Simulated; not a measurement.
Reactions of C$_{4}$H$_{7}$B, SMILES `C#CB(C)C`.

Gas-phase electronic energies from the program, PBE0-D4/def2-TZVP geometries. CCSD(T)/CBS is the MP2 limit (def2-TZVPP, def2-QZVPP) plus CCSD(T) − MP2 in def2-TZVPP, frozen cores. This one scheme is used for every species. Functionals use def2-TZVPP. For Se outer-core shells are correlated without core-valence functions, which leaves a few kJ/mol of doubt a bond. Scalar relativity is left out up to krypton. One conformer a species, not always the lowest. Close contacts that the SMILES don't draw, and that count in the energies: S···B 2.35 Å in `CB(C)CS`.

| reaction | r2SCAN-D4 (eV) | PBE0-D4 (eV) | CCSD(T)/CBS(def2) (eV) |
| --- | --- | --- | --- |
| `C#CB(C)C` + CH₃SH → `CB(C)CS` + `C#C` | 0.46 | 0.43 | 0.40 |
| `C#CB(C)C` + `O=CO` → `CB(C)OC=O` + `C#C` | -0.47 | -0.45 | -0.56 |
| `C#CB(C)C` + H₂Se → `CB(C)[SeH]` + `C#C` | -0.26 | -0.28 | -0.34 |
| `C#CB(C)C` + `CCC` → `C#CC(C)C` + `CBC` | 0.81 | 0.76 | 0.76 |
| `C#CB(C)C` + H–F → `CB(C)F` + `C#C` | -1.01 | -0.94 | -0.97 |
| `C#CB(C)C` + `N[SiH3]` → `CB(C)N[SiH3]` + `C#C` | -0.68 | -0.70 | -0.76 |
| `C#CB(C)C` + `BS` → `BSC#C` + `CBC` | 1.28 | 1.25 | 1.45 |

Largest T1 diagnostic: 0.016, for `O=CO`.

Wall-clock times of runs on species here (2 to 15 atoms): PBE0-D4/def2-TZVPP single point (17 runs), 0.15 to 3.9 s each; PBE0-D4/def2-TZVP vibrational analysis (16 runs), 1.2 s to 4.8 min each. They ran on 2 to 4 threads of various AMD EPYC, Arm Neoverse and Intel Xeon processors (where recorded). Some hosts were shared, and the program was a development build.
